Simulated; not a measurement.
Reactions of CH5F2NSi, SMILES `FC(F)N[SiH3]`.

Computed with an electronic-structure code on PBE0-D4/def2-TZVP structures; ΔE is electronic, products minus reactants. CCSD(T)/CBS adds triple-zeta CCSD(T) − MP2 to the extrapolated MP2 energy (def2 sets, frozen cores). This one scheme is used for every species, atoms too. Functionals use def2-TZVPP. No spin–orbit coupling; open shells (•) take unrestricted orbitals. Spin–orbit coupling would lower the free atoms: a little for C, F, Si. One conformer a species, not always the lowest.

| reaction | CCSD(T)/CBS(def2) (kcal/mol) |
| --- | --- |
| `FC(F)N[SiH3]` → `F[CH]F`• + `[NH][SiH3]`• | 109.0 |
| `FC(F)N[SiH3]` + H₂ → `FCN[SiH3]` + H–F | -14.8 |
| `FC(F)N[SiH3]` + CH₃OH → `COC(F)F` + `N[SiH3]` | -2.2 |
| `FC(F)N[SiH3]` + `C=N` → `C=NC(F)N[SiH3]` + H–F | ? |
| `FC(F)N[SiH3]` → `FCN[SiH2]F` | ? |
| `FC(F)N[SiH3]` → C• + 2 F• + 5 H• + N• + Si• | 837.4 |
| `FC(F)N[SiH3]` → `F[C]F` + `N[SiH3]` | 60.2 |
| `FC(F)N[SiH3]` + `OC(F)(F)F` → `FC(F)OC(F)(F)F` + `N[SiH3]` | 7.7 |

Fill in the missing values. (Best estimate.)

The calculation gave: `FC(F)N[SiH3]` + `C=N` → `C=NC(F)N[SiH3]` + H–F: -4.7 kcal/mol; `FC(F)N[SiH3]` → `FCN[SiH2]F`: -46.3 kcal/mol.

Largest T1 diagnostic: 0.017, for `F[C]F`.

Wall times of runs on species here: PBE0-D4/def2-TZVP vibrational analysis (11 runs), 0.15 s to 2.4 min each. They ran on 2 to 4 threads of various AMD EPYC and Arm Neoverse processors (where recorded), plus one NVIDIA H100 GPU for one of the runs. Some shared hosts and GPUs; development build.
